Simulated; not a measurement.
Wavefunction ladder for C2H4ClFSi, SMILES `F/C(Cl)=C\[SiH3]`

```
atom   x (Å)   y (Å)   z (Å)
  F1   1.083   1.557  -0.744
  C2   0.992   0.266  -1.041
 Cl3   2.026  -0.142  -2.339
  C4   0.190  -0.555  -0.386
 Si5  -0.896   0.011   1.018
  H6   0.191  -1.589  -0.706
  H7  -1.682  -1.159   1.481
  H8  -0.079   0.529   2.145
  H9  -1.824   1.081   0.571
```

Charge 0, multiplicity 1. All single points use the PBE0-D4/def2-TZVP geometry. Frozen core, restricted reference. CBS rows extrapolate triple and quadruple zeta; past MP2 they add the triple-zeta difference.

| basis | HF (Eh) | MP2 corr. |
| --- | --- | --- |
| def2-TZVPP | -925.99876 | -0.87919 |
| def2-QZVPP | -926.02816 | -0.95230 |

(1) Estimate the CCSD correlation energy and the (T) correction in each basis where they were run (hartree).

## Answers

(1) 
```csv
basis,CCSD corr.,(T)
def2-TZVPP,-0.92378,-0.03841
CBS(def2),-1.05104,as TZ
```

Wall-clock times of runs on this molecule (9 atoms): PBE0-D4/def2-TZVPP single point, 2.1 s; MP2/def2-QZVPP single point, 14 s; PBE0-D4/def2-TZVP relaxation, 20 s. They ran on 4 threads of Arm Neoverse V2. The hosts were shared, so the times are rough. The program was a development build.
